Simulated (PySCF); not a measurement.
States of one metal complex from SC-NEVPT2 in the d shell, PySCF, above the ground state:

```json
{"2S+1": "2", "degeneracy": "2", "energy / cm⁻¹": "0", "f (electric dipole)": "–"}
{"2S+1": "2", "degeneracy": "2", "energy / cm⁻¹": "10438", "f (electric dipole)": "0"}
{"2S+1": "2", "degeneracy": "1", "energy / cm⁻¹": "10493", "f (electric dipole)": "0"}
```

Question: Which of these complexes, all computed at model or optimised geometries, gave the data?
A. [Ru(NCS)6]3- (d5, octahedral)
B. [Cu(NH3)6]2+ (d9, octahedral)
C. [Ti(NH2)4]- (d1, tetrahedral)
D. TiCl3 (d1, trigonal planar)

Answer: B. [Cu(NH3)6]2+ (d9, octahedral) has 2Eg, then 2Eg (from 2T2g) at 10438, 2Ag (from 2T2g) at 10493 cm⁻¹ (NEVPT2). The others: [Ti(NH2)4]- (d1, tetrahedral) has 2B1 (from 2E), then 2A1 (from 2E) at 6941, 2E (from 2T2) at 11245 cm⁻¹ (NEVPT2); TiCl3 (d1, trigonal planar) has 2A1', then 2E'' at 4132, 2E' at 15123 cm⁻¹ (NEVPT2); [Ru(NCS)6]3- (d5, octahedral) has 2T2g-like, then 2T2g-like at 326, 4T1g-like at 23586 cm⁻¹ (NEVPT2).

The d shell alone is too small an active space for [Ru(NCS)6]3- (an active orbital has only 0.62 squared overlap with the free ion's shell): its levels, fitted parameters, g values and moments show what this model gives and aren't sound predictions.

On [Cu(NH3)6]2+: The ground state is orbitally degenerate in this regular structure, which would distort (Jahn–Teller). NEVPT2 lifts 2Eg (from 2T2g) from 7196 to 10438 cm⁻¹; on the d shell alone it tends to overshoot states that fill the eg-type orbitals.

Time and hardware: 4 timed runs behind this (inputs of 4 to 25 atoms) took 3.5 s to 3.6 min of wall time each, on one thread of Arm Neoverse V1 or Arm Neoverse V2. The hosts were shared, so the times are rough.
